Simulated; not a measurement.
The numbers below are computed, except where a source is named.
Am4+, 91 electrons, occupied as [Xe] 4f14 5d10 5f7 6p6 (not the ground configuration). Code: a radial shooting solver on a logarithmic mesh with Libxc functionals. Model: non-relativistic Kohn-Sham, PBE, spin-polarised, spherical densities, point nucleus; open shells are filled with parallel spins first (spin-orbit coupling, left out, can overturn this in heavy ions); relativity is left out, which matters for an element this heavy.

Unscreened Slater integrals over Kohn-Sham orbitals (hartree). They are taken over the spin-up orbitals. Empty in this configuration: 6s.

\begin{tabular}{lr}
integral & value \\ \hline
F0(5f,5f) & 0.80059 \\
F2(5f,5f) & 0.40370 \\
F4(5f,5f) & 0.26505 \\
F6(5f,5f) & 0.19506 \\
F0(5f,6p) & 0.60122 \\
F2(5f,6p) & 0.25457 \\
G2(5f,6p) & 0.14458 \\
G4(5f,6p) & 0.11123 \\
F0(5f,5d) & 0.91273 \\
F2(5f,5d) & 0.44686 \\
F4(5f,5d) & 0.29169 \\
G1(5f,5d) & 0.54121 \\
G3(5f,5d) & 0.33605 \\
G5(5f,5d) & 0.24029 \\
F0(5f,5p) & 0.94171 \\
F2(5f,5p) & 0.44373 \\
G2(5f,5p) & 0.38596 \\
G4(5f,5p) & 0.26366 \\
F0(5f,6s) & 0.64465 \\
G3(5f,6s) & 0.15553 \\
F0(6p,6p) & 0.52238 \\
F2(6p,6p) & 0.28877 \\
F0(6p,5d) & 0.63756 \\
F2(6p,5d) & 0.20544 \\
G1(6p,5d) & 0.053377 \\
G3(6p,5d) & 0.053508 \\
F0(6p,5p) & 0.64582 \\
F2(6p,5p) & 0.18710 \\
G0(6p,5p) & 0.031845 \\
G2(6p,5p) & 0.044040 \\
F0(6p,6s) & 0.54596 \\
G1(6p,6s) & 0.37837 \\
F0(5d,5d) & 1.0889 \\
F2(5d,5d) & 0.57854 \\
F4(5d,5d) & 0.39495 \\
F0(5d,5p) & 1.1400 \\
F2(5d,5p) & 0.60598 \\
G1(5d,5p) & 0.76966 \\
G3(5d,5p) & 0.48727 \\
F0(5d,6s) & 0.69047 \\
G2(5d,6s) & 0.074707 \\
F0(5p,5p) & 1.2003 \\
F2(5p,5p) & 0.64928 \\
F0(5p,6s) & 0.70072 \\
G1(5p,6s) & 0.051248 \\
F0(6s,6s) & 0.57433 \\
\end{tabular}

Derived for the open shells (J is the average intra-shell exchange parameter used in DFT+U). 5f: F4/F2 = 0.657, F6/F2 = 0.483, J = (286 F2 + 195 F4 + 250 F6)/6435 = 0.03355 hartree.

Time and hardware: the run behind this took 0.28 s of wall time on one thread (processor not recorded).
